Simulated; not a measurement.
Reactions of FGeH₇N₂OSi (`[NH2][GeH2][O][SiH](N)F`).

Calculated with an electronic-structure code (gas phase, PBE0-D4/def2-TZVP geometries, no zero-point term in ΔE). CCSD(T)/CBS is the MP2 limit (def2-TZVPP, def2-QZVPP) plus CCSD(T) − MP2 in def2-TZVPP, frozen cores. This one scheme is used for every species. DFT in def2-TZVPP. B3LYP here is the variant with VWN-RPA as its local correlation; programs differ in this. For Ge outer-core shells are correlated without core-valence functions, which leaves a few kJ/mol of doubt a bond. Scalar relativity is left out up to krypton. One conformer a species, not always the lowest.

| reaction | PBE0-D4 (kJ/mol) | r2SCAN-D4 (kJ/mol) | B3LYP-D4 (kJ/mol) | CCSD(T)/CBS(def2) (kJ/mol) |
| --- | --- | --- | --- | --- |
| `[NH2][GeH2][O][SiH](N)F` + H₂S → `N[SiH](F)S` + `[NH2][GeH2][OH]` | 70 | 76 | 82 | 79 |
| `[NH2][GeH2][O][SiH](N)F` → `[NH2][GeH]` + `N[SiH](O)F` | 144 | 149 | 128 | 142 |
| `[NH2][GeH2][O][SiH](N)F` → `N[Si]F` + `[NH2][GeH2][OH]` | 279 | 291 | 272 | 281 |
| `[NH2][GeH2][O][SiH](N)F` + HCl → `[NH2][GeH2][Cl]` + `N[SiH](O)F` | -34 | -31 | -27 | -26 |
| `[NH2][GeH2][O][SiH](N)F` + HCl → `[NH2][GeH2][O][SiH](N)Cl` + H–F | 40 | 49 | 49 | 46 |
| `[NH2][GeH2][O][SiH](N)F` + `N=CO` → `N[SiH](F)/N=C/O` + `[NH2][GeH2][OH]` | 73 | 76 | 78 | 78 |
| `[NH2][GeH2][O][SiH](N)F` + `OBF` → `[NH2][GeH2][O]BF` + `N[SiH](O)F` | 16 | 16 | 17 | 15 |

Largest T1 diagnostic: 0.015, for `[NH2][GeH]`.

Wall-clock times of runs on species here (2 to 13 atoms): PBE0-D4/def2-TZVPP single point (15 runs), 0.15 to 7.5 s each on 2 to 4 threads, plus one NVIDIA H100 GPU for 2 of the runs; CCSD(T)/def2-QZVPP single point (8 runs), 0.75 s to 9.2 min each on 2 threads, plus one NVIDIA H100 GPU for one of the runs. They ran on various AMD EPYC and Arm Neoverse processors (where recorded). Some hosts and some GPUs were shared with other jobs. The program was a development build.
